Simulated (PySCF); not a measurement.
Start geometry of `CBCB(F)F` from GFN2-xTB (Å):
```
atom  x, y, z in Å
C1     1.6321   -0.2743    0.5895
B2     0.6120   -0.1783   -0.6265
C3    -0.7144    0.7068   -0.5249
B4    -1.7944   -0.1855    0.0878
F5    -1.9909   -0.3673    1.3805
F6    -2.6908   -0.8687   -0.6414
H7     2.3950    0.5062    0.4472
H8     2.1493   -1.1948    0.6500
H9     1.1431   -0.0360    1.5646
H10    0.8315   -0.7609   -1.6059
H11   -0.5343    1.5520    0.1575
H12   -0.9984    1.0726   -1.4874
```

Q: What comes out of this run: PBE0-D3(BJ)/def2-SVP geometry optimisation, gas phase in PySCF?

A: 
```
atom  x, y, z in Å
C1     1.5973   -0.1802    0.6237
B2     0.6141   -0.1097   -0.5850
C3    -0.7364    0.6866   -0.5200
B4    -1.7868   -0.3042    0.0613
F5    -1.9321   -0.4777    1.3652
F6    -2.5563   -1.0512   -0.7099
H7     2.3496    0.6107    0.4253
H8     2.1658   -1.1205    0.6816
H9     1.1448    0.0501    1.6000
H10    0.8948   -0.6805   -1.6190
H11   -0.6562    1.5256    0.1900
H12   -1.0674    1.0176   -1.5147
```

The energy falls by 0.172 eV over 10 energy and gradient evaluations, the largest force component goes from 0.0331 to 4.3e-04 Eh/bohr, and the atoms move by 0.049 Å rms after alignment. The bond that changes most is B2–H10 (three-coordinate boron to B–H hydrogen), which lengthens by 0.053 Å. Bonds longer at the end by more than 0.005 Å: 5 of 11; shorter: 4. Among the angles that change most is F5–B4–F6, from 111.2° to 115.9°. Rotational constants go from 5929, 2042, 1750 to 5795, 2110, 1800 MHz. The orientation of the end geometry is arbitrary; only internal coordinates are fixed.

The run used 114 basis functions and 62 SCF cycles in all. Hardware: one thread, Arm Neoverse V1 (aarch64), shared host with 32 logical CPUs at a one-minute load of 32. Cost: 45 s, 0.46 GiB resident at most.

PBE0-D3(BJ)/def2-SVP frequencies: not computed here. The numbers are those of one conformer.
